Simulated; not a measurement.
`[NH][SiH](O)Cl` radical. Charge 0, multiplicity 2.

| atom | x (Å) | y (Å) | z (Å) |
| --- | --- | --- | --- |
| N1 | 0.292 | -1.013 | -1.004 |
| Si2 | 0.184 | 0.255 | 0.179 |
| O3 | -0.813 | -0.190 | 1.381 |
| Cl4 | -0.560 | 1.847 | -0.888 |
| H5 | 1.089 | -0.939 | -1.639 |
| H6 | 1.448 | 0.657 | 0.826 |
| H7 | -1.640 | -0.617 | 1.145 |

List the harmonic frequencies (cm⁻¹, unscaled) at PBE0-D4/def2-TZVP. (Best estimate.)

The calculation gave: 182, 198, 240, 294, 354, 538, 728, 758, 813, 814, 903, 976, 2273, 3503, 3909.

Is this a minimum?

Yes, all 15 modes are real.

Give the ideal-gas thermochemistry at 298.15 K and 1 bar (rigid rotor, harmonic oscillator; point group C1, symmetry number 1).

Zero-point energy 98.6 kJ/mol; H(298) − E = 116.6 kJ/mol; entropy 325.0 J/(mol·K), of which translation 165.9, rotation 109.1, vibration 44.3, electronic 5.8; G(298) − E = 19.7 kJ/mol.

Rotational constants (cm⁻¹)?

0.2241, 0.1165, 0.08599.

Wall-clock times of runs on this molecule (7 atoms): PBE0-D4/def2-TZVP relaxation, 25 s; PBE0-D4/def2-TZVP vibrational analysis, 65 s. They ran on 4 threads (processor not recorded). The program was a development build.
